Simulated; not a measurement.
Results of a calculation; reference values are marked as such.
All-electron atom: No IV in [Rn] 5f12.5 7s0.5 (fractional occupations, a model configuration). Level of theory: Dirac Kohn-Sham, PBE, spin-unpolarised, spherical densities, point nucleus; open shells fill j = l - 1/2 first (a radial shooting solver on a logarithmic mesh with Libxc functionals).

Radial electron density D(r) = 4 pi r^2 rho(r):

```
   r/bohr * D(r) (the largest magnitude, 202, reaches the edge; | marks zero)
 0.001457 |                *
  0.00171 |                   *
 0.001991 |                       *
 0.002318 |                          *
  0.00272 |                              *
 0.003166 |                                 *
 0.003716 |                                     *
 0.004326 |                                        *
 0.005076 |                                           *
 0.005909 |                                             *
 0.006935 |                                             *
 0.008073 |                                             *
 0.009399 |                                            *
  0.01103 |                                          *
  0.01284 |                                        *
  0.01507 |                                       *
  0.01754 |                                       *
  0.02058 |                                          *
  0.02396 |                                              *
  0.02812 |                                                   *
  0.03274 |                                                      *
  0.03811 |                                                      *
  0.04473 |                                                   *
  0.05207 |                                               *
   0.0611 |                                            *
  0.07113 |                                             *
  0.08348 |                                                  *
  0.09718 |                                                      *
    0.114 |                                                    *
   0.1328 |                                             *
   0.1546 |                                      *
   0.1814 |                                   *
   0.2111 |                                      *
   0.2478 |                                         *
   0.2885 |                                     *
   0.3385 |                           *
   0.3941 |                   *
   0.4625 |               *
   0.5384 |              *
   0.6268 |              *
   0.7355 |           *
   0.8562 |         *
    1.005 |      *
     1.17 |    *
    1.373 |   *
    1.598 | *
    1.875 |*
    2.183 |*
    2.542 *
    2.983 *
    3.472 *
    4.075 *
    4.744 *
    5.567 *
     6.48 *
```

D(r) has 5 maxima, at r = 0.00705, 0.0360, 0.102, 0.246, 0.538 bohr, and minima at 0.0156, 0.0631, 0.178, 0.526 bohr, inside which lie 2.15, 10.71, 30.37, 64.88 electrons.

Timing: the run behind this took 0.34 s on one thread (processor not recorded).
